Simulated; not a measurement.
`BSCN` + `[SiH3]O[SiH2][SiH3]` → `B[SiH]([SiH3])O[SiH3]` + `NCS`  (formal exchange of groups at a B–S bond)

Gas-phase electronic energies from the program, PBE0-D4/def2-TZVP geometries. CCSD(T)/CBS is the MP2 limit (def2-TZVPP, def2-QZVPP) plus CCSD(T) − MP2 in def2-TZVPP, frozen cores. DFT in def2-TZVPP. B3LYP here is the variant with VWN-RPA as its local correlation; programs differ in this. One conformer a species, not always the lowest.

| level | ΔE (kcal/mol) | difference from CCSD(T)/CBS |
| --- | --- | --- |
| r2SCAN-D4 | 30.7 | 0.6 |
| PBE0-D4 | 29.6 | -0.5 |
| B3LYP-D4 | 30.0 | -0.1 |
| ωB97M-V | 30.6 | 0.5 |
| PBE | 29.6 | -0.5 |
| MP2/def2-TZVPP | 32.3 | 2.2 |
| CCSD/def2-TZVPP | 29.6 | -0.5 |
| HF/def2-QZVPP | 29.2 | -0.9 |
| HF/CBS(def2) | 29.2 | -0.9 |
| CCSD/CBS(def2) | 29.4 | -0.7 |
| CCSD(T)/CBS | 30.1 | 0 |

Largest T1 diagnostic among the species: 0.013.

In def2-TZVPP, CCSD(T) changes the Hartree–Fock value by +1.0 kcal/mol (the triples alone add +0.7 kcal/mol) and MP2 changes it by +3.0 kcal/mol.

CCSD(T)/CBS has its own doubt, a few kJ/mol and more with outer-core shells, so smaller differences from it don't rank the levels.

Wall-clock times of runs on species here (8 to 14 atoms): PBE0-D4/def2-TZVPP single point (4 runs), 1.8 to 5.5 s each; PBE0-D4/def2-TZVP vibrational analysis (3 runs), 53 s to 2.4 min each. They ran on 2 to 4 threads of various Arm Neoverse and Intel Xeon processors (where recorded). Some hosts were shared, so the times are rough. The program was a development build.
